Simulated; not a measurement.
**A family of molecules: the dipole moment**

One atom is swapped for its congeners: Si(CH3)2(SH)2; Ge(CH3)2(SH)2; Sn(CH3)2(SH)2. All are singlets with charge 0.

Shapes, held fixed at every level: PBE0-D4/def2-TZVP. Flexible molecules stand in one conformer, not always the lowest. Programs: an electronic-structure code. Values in D.

| level | Si(CH3)2(SH)2 | Ge(CH3)2(SH)2 | Sn(CH3)2(SH)2 |
| --- | --- | --- | --- |
| PBE-D4/def2-TZVPP | 2.19 | 1.41 | 1.81 |
| r2SCAN-D4/def2-TZVPP | 2.29 | 1.44 | 1.87 |
| B3LYP-D4/def2-TZVPP | 2.21 | 1.42 | 1.84 |
| wB97M-V/def2-TZVPP | 2.21 | 1.41 | 1.83 |

At wB97M-V/def2-TZVPP the dipole moment isn't monotonic: it is largest for Si and smallest for Ge (2.21 and 1.41 D). Every level shows the same order. For atoms past krypton def2 sets carry core potentials with scalar relativity. Relativity is left out for Ge unless named.

Cost: 12 timed runs behind this (inputs of 13 atoms) needed 1.6 to 7 s of wall time each (median 3 s), on 2 to 4 threads of AMD EPYC 7R13 or AMD EPYC 9R45, plus one NVIDIA H100 GPU for 8 of the runs. The hosts and some GPUs were shared with other jobs. The program was a development build.
